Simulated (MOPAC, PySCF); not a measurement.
[Zn(N(CH3)2)2], neutral singlet in the gas phase. 

Cartesian coordinates (Å):
```xyz
19

Zn     0.1978    -0.0892    -0.3417
N      0.9461     1.5615    -0.2588
C      1.2543     2.3409    -1.4379
C      1.5673     2.0710     0.9448
H      0.9219     3.4065    -1.3299
H      2.3525     2.3802    -1.6711
H      0.7444     1.9333    -2.3367
H      2.6893     2.0891     0.8931
H      1.2497     3.1242     1.1622
H      1.2916     1.4616     1.8317
N     -0.6249    -1.7058    -0.3145
C      0.0620    -2.9384    -0.6334
C     -2.0646    -1.8448    -0.2729
H     -0.1624    -3.7446     0.1132
H     -0.2193    -3.3575    -1.6370
H      1.1639    -2.7985    -0.6358
H     -2.5071    -2.1806    -1.2493
H     -2.3873    -2.6006     0.4902
H     -2.5565    -0.8857    -0.0047
```
Charge 0, spin multiplicity 1.

All levels are single points at this geometry (BP86-D3(BJ)/def2-SVP); Pople sets use spherical d functions. Orbital energies aren't observables, and empty levels follow the basis.

```json
[
 {"level": "B3LYP-D3(BJ)/def2-TZVP in PySCF", "HOMO (eV)": "-5.55", "LUMO (eV)": "-0.55", "gap (eV)": "5.00", "dipole (D)": "0.26", "vertical IE, Delta-SCF (eV)": "–"},
 {"level": "PBE-D3(BJ)/def2-TZVP in PySCF", "HOMO (eV)": "-4.52", "LUMO (eV)": "-1.11", "gap (eV)": "3.41", "dipole (D)": "0.21", "vertical IE, Delta-SCF (eV)": "–"},
 {"level": "TPSSh-D3(BJ)/def2-TZVP in PySCF", "HOMO (eV)": "-5.05", "LUMO (eV)": "-0.57", "gap (eV)": "4.47", "dipole (D)": "0.24", "vertical IE, Delta-SCF (eV)": "–"},
 {"level": "B3LYP/3-21G in PySCF", "HOMO (eV)": "-5.04", "LUMO (eV)": "-0.02", "gap (eV)": "5.02", "dipole (D)": "0.35", "vertical IE, Delta-SCF (eV)": "–"},
 {"level": "BP86/6-31G* (LANL2DZ on Zn) in PySCF", "HOMO (eV)": "-4.24", "LUMO (eV)": "-1.04", "gap (eV)": "3.20", "dipole (D)": "0.24", "vertical IE, Delta-SCF (eV)": "–"},
 {"level": "M06-2X/6-31G* (LANL2DZ on Zn) in PySCF", "HOMO (eV)": "-6.73", "LUMO (eV)": "0.50", "gap (eV)": "7.23", "dipole (D)": "0.33", "vertical IE, Delta-SCF (eV)": "–"},
 {"level": "PBE/6-31G* (LANL2DZ on Zn) in PySCF", "HOMO (eV)": "-4.12", "LUMO (eV)": "-0.95", "gap (eV)": "3.17", "dipole (D)": "0.25", "vertical IE, Delta-SCF (eV)": "–"},
 {"level": "SVWN5/6-31G* (LANL2DZ on Zn) in PySCF", "HOMO (eV)": "-4.24", "LUMO (eV)": "-1.20", "gap (eV)": "3.04", "dipole (D)": "0.24", "vertical IE, Delta-SCF (eV)": "–"},
 {"level": "HF/3-21G in PySCF", "HOMO (eV)": "-8.41", "LUMO (eV)": "2.56", "gap (eV)": "10.97", "dipole (D)": "0.51", "vertical IE, Delta-SCF (eV)": "–"},
 {"level": "HF/6-31G* (LANL2DZ on Zn) in PySCF", "HOMO (eV)": "-8.61", "LUMO (eV)": "2.26", "gap (eV)": "10.86", "dipole (D)": "0.41", "vertical IE, Delta-SCF (eV)": "6.25"},
 {"level": "AM1 in MOPAC", "HOMO (eV)": "-8.65", "LUMO (eV)": "0.80", "gap (eV)": "9.45", "dipole (D)": "0.42", "vertical IE, Delta-SCF (eV)": "–"},
 {"level": "PM3 in MOPAC", "HOMO (eV)": "-8.53", "LUMO (eV)": "0.01", "gap (eV)": "8.54", "dipole (D)": "0.26", "vertical IE, Delta-SCF (eV)": "–"},
 {"level": "PM7 in MOPAC", "HOMO (eV)": "-7.24", "LUMO (eV)": "1.91", "gap (eV)": "9.14", "dipole (D)": "0.74", "vertical IE, Delta-SCF (eV)": "–"}
]
```
